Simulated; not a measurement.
Stepwise reaction of `COB(N)N` with hydrogen sulfide, as a gas-phase model of exchange steps in deposition or etching. ΔE in kJ/mol.

Gas-phase electronic energies from the program, PBE0-D4/def2-TZVP geometries. CCSD(T)/CBS adds triple-zeta CCSD(T) − MP2 to the extrapolated MP2 energy (def2 sets, frozen cores). This one scheme is used for every species. Functionals use def2-TZVPP. B3LYP here is the variant with VWN-RPA as its local correlation; programs differ in this. Each species was taken in one conformer, which may not be the lowest.

| step | reaction | PBE-D4 | B3LYP-D4 | ωB97M-V | CCSD(T)/CBS |
| --- | --- | --- | --- | --- | --- |
| 1 | `COB(N)N` + H₂S → `COB(N)S` + NH₃ | 13.9 | 23.1 | 24.2 | 21.1 |
| 2 | `COB(N)S` + H₂S → `COB(S)S` + NH₃ | 22.2 | 30.7 | 31.3 | 26.4 |

Question: By hand: ΔE of the 2 steps together at CCSD(T)/CBS.

Answer: (21.1) + (26.4) = 47.5 kJ/mol, or 23.8 kJ/mol a step.

In ΔE each step is higher than the one before. All are uphill at CCSD(T)/CBS. PBE-D4 differs from CCSD(T)/CBS by -7.2 to -4.2 kJ/mol a step. Isolated molecules leave out the surface, adducts and barriers. Largest T1 diagnostic: 0.013.

Wall times of runs on species here (3 to 12 atoms): PBE-D4/def2-TZVPP single point (5 runs), 0.2 to 3 s each; PBE0-D4/def2-TZVP vibrational analysis (4 runs), 2.9 s to 2.3 min each. They ran on 2 to 4 threads of various AMD EPYC and Arm Neoverse processors (where recorded). Some hosts were shared, and the program was a development build.
